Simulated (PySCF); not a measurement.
Dipole response of Po⁻ (polonium, charge -1)

[Xe] 4f14 5d10 6s2 6p5, 2P determinant. All numbers are calculated (PySCF 2.14, scalar relativity through the core potential, in def2-TZVPPD with the def2 core potential (60 electrons)). Coupled (time-dependent) response in atomic units; α is the mean over directions.

| method | mean α (bohr³) | α xx, yy, zz | C₆ (like pair) | S(−4) |
| --- | --- | --- | --- | --- |
| UHF | 92.76 | 75.67, 101.3, 101.3 | 1566 | 2169 |
| PBE0 | 103.4 | 84.24, 113.0, 113.0 | 1804 | 2795 |
| M06-2X | 95.07 | 77.83, 103.7, 103.7 | 1569 | 2551 |

S(−4) is the Cauchy moment in α(ω) = α(0) + S(−4) ω² + …

Spin-orbit coupling is absent.

α(iu) at UHF:

```json
{"u (hartree)": "0", "α(iu) (bohr³)": "92.76"}
{"u (hartree)": "0.0500", "α(iu) (bohr³)": "87.76"}
{"u (hartree)": "0.100", "α(iu) (bohr³)": "76.36"}
{"u (hartree)": "0.200", "α(iu) (bohr³)": "52.82"}
{"u (hartree)": "0.300", "α(iu) (bohr³)": "36.71"}
{"u (hartree)": "0.500", "α(iu) (bohr³)": "20.29"}
{"u (hartree)": "0.750", "α(iu) (bohr³)": "11.87"}
{"u (hartree)": "1.00", "α(iu) (bohr³)": "7.986"}
{"u (hartree)": "1.50", "α(iu) (bohr³)": "4.554"}
{"u (hartree)": "2.00", "α(iu) (bohr³)": "3.056"}
{"u (hartree)": "3.00", "α(iu) (bohr³)": "1.714"}
{"u (hartree)": "5.00", "α(iu) (bohr³)": "0.7779"}
```

A single London oscillator, α(iu) = α/(1 + u²/ω²), gives C₆ = (3/4) ω α². Matching the computed C₆ needs ω = 4 × 1566 / (3 × 92.76²) = 0.243 hartree.

For an ion, C₆ is the dispersion term alone; charge-induced terms of lower order in 1/R come first.

The components differ because the open shell of this determinant is not spherical; for a pure term their mean is the scalar polarisability.

Energies and moments cover only the electrons outside the core potential. Spin-orbit coupling, absent here, splits the open shell strongly.
